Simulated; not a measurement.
CH7B2FSi (`BCB[SiH2]F`). The species carries charge 0 and has multiplicity 1.

```csv
atom,x (Å),y (Å),z (Å)
B1,0.8359,-1.9242,0.4756
C2,-0.0621,-0.7201,0.8525
B3,-0.5413,-0.0375,-0.4618
Si4,-0.2657,1.9384,-0.6874
F5,-0.8137,2.5204,-2.0817
H6,2.0059,-1.9254,0.7266
H7,0.3620,-2.8546,-0.1081
H8,0.3337,-0.0484,1.6145
H9,-1.0185,-1.1743,1.1757
H10,-1.0687,-0.7124,-1.2997
H11,-0.9563,2.6798,0.4060
H12,1.1888,2.2584,-0.6121
```

Q: What are the harmonic wavenumbers in cm⁻¹ at PBE0-D4/def2-TZVP (finite differences of forces, unscaled)? (An estimate is asked.)

A: Computed: 54, 59, 111, 175, 279, 286, 381, 620, 673, 714, 740, 828, 843, 848, 881, 929, 989, 1026, 1061, 1075, 1219, 1248, 1395, 2195, 2199, 2580, 2608, 2665, 2971, 3123.

Q: Is this a minimum?

A: Yes, all 30 modes are real.

Q: Give the ideal-gas thermochemistry at 298.15 K and 1 bar (rigid rotor, harmonic oscillator; point group C1, symmetry number 1).

A: Zero-point energy 208.0 kJ/mol; H(298) − E = 231.4 kJ/mol; entropy 366.6 J/(mol·K), of which translation 164.7, rotation 112.4, vibration 89.5; G(298) − E = 122.1 kJ/mol. Modes under 100 cm⁻¹ are hindered rotations or soft bends, so the harmonic entropy is rough.

Q: And at 400, 500, 600, 800 and 1000 K?

A: 
| T (K) | H − E (kJ/mol) | S (J/mol/K) | G − E (kJ/mol) |
| --- | --- | --- | --- |
| 400 | 245.0 | 405.6 | 82.7 |
| 500 | 260.6 | 440.6 | 40.4 |
| 600 | 278.2 | 472.5 | -5.3 |
| 800 | 317.4 | 528.8 | -105.6 |
| 1000 | 360.8 | 577.1 | -216.3 |

Wall times of runs on this molecule (12 atoms): PBE0-D4/def2-TZVP relaxation, 17 s; PBE0-D4/def2-TZVP vibrational analysis, 87 s. They ran on 4 threads of Intel Xeon 6975P-C (where recorded). Some hosts were shared, so the times are rough. The program was a development build.
